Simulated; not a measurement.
Ag(NCMe)Cl (C₂H₃AgClN), relaxed as a singlet with RKS PBE0-D4/def2-SVP, starting from the GFN2-xTB geometry. Force threshold 0.02 eV/Å.

In the def2 sets Ag takes a core potential; there is no spin–orbit coupling.

Start:

```xyz
8

Ag    1.376   -1.365   -2.046
N     0.380   -0.383   -0.570
C    -0.179    0.174    0.264
C    -0.874    0.866    1.298
H    -1.719    1.407    0.873
H    -0.200    1.573    1.782
H    -1.238    0.151    2.037
Cl    2.454   -2.424   -3.638
```

```csv
step,energy (eV),largest force component (eV/Å),SCF passes
1,-20120.7348,1.261,28
2,-20120.8046,0.339,33
3,-20120.8101,0.047,36
4,-20120.8102,0.012,27
```

Force components are those of the run's own axes.

End:

```xyz
8

Ag    1.398   -1.386   -2.077
N     0.377   -0.379   -0.565
C    -0.184    0.180    0.272
C    -0.890    0.882    1.322
H    -1.744    1.429    0.898
H    -0.214    1.596    1.813
H    -1.259    0.164    2.069
Cl    2.516   -2.487   -3.732
```

By distances, no bond broke or formed. The bond that changes most is Ag1–Cl8, from 2.20 to 2.28 Å (atoms count from 1).

No frequencies were taken in this run, so the end may be a saddle point.

Hardware: 4 threads of Arm Neoverse V1 on a shared host. Wall time 8.5 s.
